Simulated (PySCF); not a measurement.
## Electron correlation in Ac⁷⁷⁺ (actinium, charge +77)

[Ne] 3s2, closed-shell 1S. Computed with PySCF 2.14 in an uncontracted even-tempered set (16 s from 27 bohr⁻², ratio 2.5; 12 p from 36 bohr⁻², ratio 2.5; 4 d from 130 bohr⁻², ratio 2.7; 4 f from 190 bohr⁻², ratio 2.7), with scalar relativity by spin-free X2C-1e. Frozen: 1s2; 10 electrons correlated; the 16 highest virtual orbitals of each spin left out.

```json
{"level": "CCSD", "correlation energy (mhartree)": "-501.91"}
{"level": "(T)", "correlation energy (mhartree)": "-0.18"}
{"level": "CCSD(T)", "correlation energy (mhartree)": "-502.09"}
```

Diagnostics: T1 = 5.8e-05, D1 = 0.0002, largest double amplitude 0.020.

**Question.** Is a single reference adequate?

**Answer.** Yes, within this model without spin-orbit coupling: T1 lies below 0.03 and no double amplitude reaches 0.07.

At this charge the one-electron X2C treatment keeps the bare 1/r₁₂, with no two-electron picture change or Breit term. The effect here is smaller than on the frozen 1s shell; and a scalar Hamiltonian misses the large spin-orbit splitting of the p shells, which matters for ns² → np² pairs.
